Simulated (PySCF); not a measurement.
## $^{15}$N chemical shifts

- shielding tensors at PBE0/pcSseg-1 (GIAO)
- structure optimised with GFN2-xTB
- code: PySCF
- a single conformation, non-relativistic, in vacuum, equivalent nuclei averaged

Shieldings were converted by a linear fit to measured shifts: $^{15}$N: δ = -148.07 − 0.921σ (rms 6.3 ppm, 71 shifts vs CH3NO2, solution or neat liquid). A few per cent of atoms miss by over 2 rms, more outside the fitted compound classes.

Give the $^{15}$N shifts of `CC(=O)c1nnc(C)n1C`, `C=Cc1c(OC)nnn1C`, `CC(=O)c1c(C)nnn1C`, `CC(=O)c1nn(C)nc1C`, `C=Cn1nnc(C)c1OC`, `CC(C)(C)N[SiH2][SiH2]N`.

## Answers


```tsv
compound	environment	δ (ppm)
[CH3:1][C:2](=[O:3])[c:4]1[n:5][n:6][c:7]([CH3:8])[n:9]1[CH3:10]	N5: pyridine-type nitrogen of an azole	-31.7
[CH3:1][C:2](=[O:3])[c:4]1[n:5][n:6][c:7]([CH3:8])[n:9]1[CH3:10]	N6: pyridine-type nitrogen of an azole	-58.0
[CH3:1][C:2](=[O:3])[c:4]1[n:5][n:6][c:7]([CH3:8])[n:9]1[CH3:10]	N9: pyrrole-type ring nitrogen	-216.3
[CH2:1]=[CH:2][c:3]1[c:4]([O:5][CH3:6])[n:7][n:8][n:9]1[CH3:10]	N8: pyridine-type nitrogen of an azole	-41.8
[CH2:1]=[CH:2][c:3]1[c:4]([O:5][CH3:6])[n:7][n:8][n:9]1[CH3:10]	N7: pyridine-type nitrogen of an azole	-74.3
[CH2:1]=[CH:2][c:3]1[c:4]([O:5][CH3:6])[n:7][n:8][n:9]1[CH3:10]	N9: pyrrole-type ring nitrogen	-162.7
[CH3:1][C:2](=[O:3])[c:4]1[c:5]([CH3:6])[n:7][n:8][n:9]1[CH3:10]	N8: pyridine-type nitrogen of an azole	-15.0
[CH3:1][C:2](=[O:3])[c:4]1[c:5]([CH3:6])[n:7][n:8][n:9]1[CH3:10]	N7: pyridine-type nitrogen of an azole	-42.3
[CH3:1][C:2](=[O:3])[c:4]1[c:5]([CH3:6])[n:7][n:8][n:9]1[CH3:10]	N9: pyrrole-type ring nitrogen	-145.8
[CH3:1][C:2](=[O:3])[c:4]1[n:5][n:6]([CH3:7])[n:8][c:9]1[CH3:10]	N5: pyridine-type nitrogen of an azole	-48.5
[CH3:1][C:2](=[O:3])[c:4]1[n:5][n:6]([CH3:7])[n:8][c:9]1[CH3:10]	N8: pyridine-type nitrogen of an azole	-61.4
[CH3:1][C:2](=[O:3])[c:4]1[n:5][n:6]([CH3:7])[n:8][c:9]1[CH3:10]	N6: pyrrole-type ring nitrogen	-151.2
[CH2:1]=[CH:2][n:3]1[n:4][n:5][c:6]([CH3:7])[c:8]1[O:9][CH3:10]	N5: pyridine-type nitrogen of an azole	-32.1
[CH2:1]=[CH:2][n:3]1[n:4][n:5][c:6]([CH3:7])[c:8]1[O:9][CH3:10]	N4: pyridine-type nitrogen of an azole	-56.3
[CH2:1]=[CH:2][n:3]1[n:4][n:5][c:6]([CH3:7])[c:8]1[O:9][CH3:10]	N3: pyrrole-type ring nitrogen	-149.9
[CH3:1][C:2]([CH3:3])([CH3:4])[NH:5][SiH2:6][SiH2:7][NH2:8]	N5: nitrogen bonded to C, Si, H	-353.8
[CH3:1][C:2]([CH3:3])([CH3:4])[NH:5][SiH2:6][SiH2:7][NH2:8]	N8: nitrogen bonded to Si, 2 H	-399.6
```

Cost: 6 timed runs behind this (PBE0/pcSseg-1 NMR shielding; inputs of 19 to 24 atoms) took 39 s to 2.6 min of wall time each (median 58 s), on one thread of various Arm Neoverse and Intel Xeon processors (where recorded). Some hosts were shared with other jobs, which can slow a run.
